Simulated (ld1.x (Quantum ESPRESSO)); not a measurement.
# Pu (Z = 94) ultrasoft: all-electron and pseudo phase curves

* Element: plutonium (Pu)
* Generator: ld1.x (Quantum ESPRESSO) 7.5
* Type: ultrasoft
* Functional: LDA (PZ)
* Relativity: scalar-relativistic
* Frozen core: [Xe] 4f14 5d10
* Valence charge: 16
* Reference configuration: 5f5 6s2 6p6 6d0 7s0 7p0 (charge +3)
* Partial waves: 6s (bound): rcut 1.75, rcutus 2.05 bohr; 7s (bound, empty): rcut 1.75, rcutus 2.05 bohr; 6p (bound): rcut 2.15, rcutus 2.45 bohr; 7p (bound, empty): rcut 2.15, rcutus 2.45 bohr; 6d (bound, empty): rcut 1.95, rcutus 2.35 bohr; 6d channel at 1.3 Ry: rcut 1.95, rcutus 2.35 bohr; 5f (bound): rcut 1.40, rcutus 1.90 bohr; 5f channel at -1.25 Ry: rcut 1.40, rcutus 1.90 bohr
* Local potential: all-electron potential smoothed inside 1.70 bohr (lloc = -1)
* Core correction: a·sin(br)/r model core inside 1.25 bohr
* Augmentation charge: PSQ, radius 1.10 bohr

The phase is arctan(r·u′/u) with u = r·R(r), unwrapped; energies in Ry, scanned from -8 to 5 Ry. A pole is an energy at which the radial function vanishes at the test radius. The pseudo phase is shifted by a multiple of π to meet the all-electron one at the reference energy, and phase errors are pseudo minus all-electron; the curves can meet again beyond the range given. Levels narrower than the energy grid can be missing from the lists of poles.

```json
{"channel": "s", "radius (bohr)": "2.65", "reference energy (Ry)": "-1.67", "poles, all-electron": "-5.43, 2.37", "poles, pseudo": "-5.43, -0.67, 2.48", "unbroken range about the reference energy with phases within 0.05 rad": "below -0.9", "phase error 1 Ry above the reference energy (rad)": "-0.736"}
{"channel": "p", "radius (bohr)": "2.65", "reference energy (Ry)": "-1.19", "poles, all-electron": "-3.06, 4.76", "poles, pseudo": "-3.06, 3.76", "unbroken range about the reference energy with phases within 0.05 rad": "below 3.7", "phase error 1 Ry above the reference energy (rad)": "-0.002"}
{"channel": "d", "radius (bohr)": "2.65", "reference energy (Ry)": "-1.69", "poles, all-electron": "-0.21", "poles, pseudo": "-0.21", "unbroken range about the reference energy with phases within 0.05 rad": "below 3.2", "phase error 1 Ry above the reference energy (rad)": "-0.000"}
{"channel": "f", "radius (bohr)": "2.65", "reference energy (Ry)": "-2.10", "poles, all-electron": "-1.95, 3.55", "poles, pseudo": "-1.95, 3.59", "unbroken range about the reference energy with phases within 0.05 rad": "the whole range", "phase error 1 Ry above the reference energy (rad)": "-0.000"}
```

Phases in the f channel:

```csv
E (Ry),all-electron,pseudo
-8.00,1.427,1.427
-7.52,1.421,1.421
-7.04,1.415,1.415
-6.56,1.408,1.408
-6.08,1.400,1.400
-5.60,1.391,1.391
-5.12,1.380,1.380
-4.64,1.366,1.366
-4.16,1.349,1.349
-3.68,1.325,1.325
-3.20,1.286,1.286
-2.72,1.202,1.202
-2.24,0.252,0.251
-1.76,-1.702,-1.702
-1.28,-1.834,-1.834
-0.80,-1.941,-1.941
-0.32,-2.103,-2.103
0.16,-2.462,-2.462
0.64,-3.343,-3.341
1.12,-4.110,-4.108
1.60,-4.404,-4.402
2.08,-4.538,-4.537
2.56,-4.616,-4.614
3.04,-4.669,-4.667
3.52,-4.710,-4.707
4.00,-4.745,-4.742
4.48,-4.779,-4.774
4.96,-4.815,-4.807
```

Time and hardware: the calculation behind this took 5.8 s of wall time on one thread (processor not recorded).
